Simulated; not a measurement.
Results of a calculation; reference values are marked as such.
Species: the cerium ion Ce4+. Configuration: [Xe]. Level of theory: Dirac Kohn-Sham, BP86, spin-unpolarised, spherical densities, point nucleus (a radial shooting solver on a logarithmic mesh with Libxc functionals).

Radial electron density D(r) = 4 pi r^2 rho(r):

| r (bohr) | D(r) (e/bohr) |
|---|---|
| 0.001308 | 4.405 |
| 0.001499 | 5.512 |
| 0.001717 | 6.875 |
| 0.001983 | 8.653 |
| 0.002272 | 10.70 |
| 0.002603 | 13.18 |
| 0.003006 | 16.32 |
| 0.003444 | 19.85 |
| 0.003946 | 23.96 |
| 0.004521 | 28.67 |
| 0.005221 | 34.32 |
| 0.005981 | 40.21 |
| 0.006853 | 46.52 |
| 0.007914 | 53.45 |
| 0.009067 | 59.92 |
| 0.01039 | 65.96 |
| 0.0119 | 71.14 |
| 0.01374 | 75.22 |
| 0.01575 | 77.36 |
| 0.01804 | 77.67 |
| 0.02083 | 76.11 |
| 0.02387 | 73.40 |
| 0.02735 | 70.42 |
| 0.03133 | 68.39 |
| 0.03618 | 68.65 |
| 0.04146 | 72.04 |
| 0.0475 | 78.48 |
| 0.05485 | 87.28 |
| 0.06284 | 95.06 |
| 0.072 | 99.59 |
| 0.08249 | 98.88 |
| 0.09526 | 92.38 |
| 0.1091 | 83.38 |
| 0.125 | 75.82 |
| 0.1444 | 73.52 |
| 0.1654 | 77.45 |
| 0.1895 | 83.78 |
| 0.2172 | 86.42 |
| 0.2508 | 79.92 |
| 0.2873 | 65.20 |
| 0.3292 | 47.80 |
| 0.3802 | 34.53 |
| 0.4356 | 30.77 |
| 0.499 | 33.25 |
| 0.5717 | 36.06 |
| 0.6603 | 34.29 |
| 0.7564 | 27.86 |
| 0.8667 | 19.96 |
| 1.001 | 13.54 |
| 1.147 | 10.36 |
| 1.314 | 8.940 |
| 1.505 | 7.766 |
| 1.738 | 5.962 |
| 1.991 | 3.929 |
| 2.282 | 2.141 |
| 2.635 | 0.8956 |
| 3.019 | 0.3094 |
| 3.459 | 0.08288 |
| 3.963 | 0.01696 |
| 4.576 | 0.002270 |
| 5.243 | 0.0002353 |

D(r) has 4 maxima, at r = 0.0172, 0.0755, 0.214, 0.590 bohr, and minima at 0.0334, 0.141, 0.436 bohr, inside which lie 2.02, 11.20, 29.01 electrons.

The calculation behind this took 0.13 s on one thread (processor not recorded).
